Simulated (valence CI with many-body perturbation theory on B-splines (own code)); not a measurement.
# Cn31+: calculated level list

Method: relativistic CI+MBPT: three valence electrons over a frozen Dirac-Fock core [Xe] 4f14 5d10, radial functions for each j: 8 s, 8 p, 9 d, 9 f, 6 g, 3 h, 2 i, with the one-electron correlation potential Σ1, the two-electron term Σ2, the three-electron term Σ3, Breit, model QED; selected CI, second order for the rest (own B-spline code, finite nucleus).

No measured spectrum was set against this ion. As an estimate, large intervals hold to a few tenths of a per cent, small ones and those within an open d or f shell to about a per cent. Core correlation moves these levels by up to 11000 cm⁻¹, and in measured spectra 5 to 20 % of such shifts remained as error; rates that hang on mixing are uncertain with them. The start configuration was taken from a lighter ion of the sequence.

Levels 46 to 63 of 63, with energies above the lowest level, (5f5/2^3) J=9/2. "Leading %" is the weight of the configuration and term that name the level; weights of strongly mixed levels are sums over their largest components and can fall short. In the jj column 3d3/2^4 stands for four electrons in 3d with j = 3/2. Lifetimes count E1, E2, E3, M1 and M2 decay at the calculated energies, and are blank where another channel may lead or the interval is too uncertain; long ones can be off by a factor of two.

```
No.  Configuration  Term     J  E (cm⁻¹)  Leading %  Lifetime             Leading jj
 46            5f3   2K°  15/2    220180         52   77.8 μs         5f7/2^3 (92 %)
 47         5f2 6s    2I  13/2    225480         53   3.56 μs  5f5/2 5f7/2 6s (87 %)
 48         5f2 6s    4P   5/2    229280         49   1.54 μs  5f5/2 5f7/2 6s (99 %)
 49         5f2 6s    4P   3/2    229290         62   1.91 μs  5f5/2 5f7/2 6s (96 %)
 50            5f3   2G°   9/2    232090         51   64.7 μs         5f7/2^3 (89 %)
 51         5f2 6s    2I  11/2    233430         69   2.12 μs  5f5/2 5f7/2 6s (97 %)
 52            5f3   2D°   5/2    237250         40   85.1 μs   5f5/2 5f7/2^2 (61 %)
 53            5f3   2H°  11/2    241140         52   67.1 μs         5f7/2^3 (95 %)
 54         5f2 6s    2P   3/2    241310         41    513 ns  5f5/2 5f7/2 6s (94 %)
 55            5f3   2D°   3/2    241780         45   64.4 μs         5f7/2^3 (98 %)
 56         5f2 6s    2P   1/2    250740         76    494 ns  5f5/2 5f7/2 6s (97 %)
 57         5f 6s2   2F°   5/2    273410         36   21.4 μs         5f7/2^3 (53 %)
 58         5f2 6s    4H  13/2    275890         53   1.95 μs      5f7/2^2 6s (87 %)
 59         5f2 6s    4F   9/2    276680         52   2.55 μs      5f7/2^2 6s (99 %)
 60         5f2 6s    2H  11/2    287510         58    816 ns      5f7/2^2 6s (95 %)
 61         5f2 6s    2F   7/2    287840         56   1.00 μs      5f7/2^2 6s (98 %)
 62            5f3   2F°   7/2    287850         60   13.8 μs         5f7/2^3 (83 %)
 63         5f 6s2   2F°   5/2    291770         54   3.26 μs      5f5/2 6s^2 (54 %)
```

Run time: the calculation behind this took 2.4 min of wall time on one thread of Arm Neoverse V2. The host was shared with other jobs.
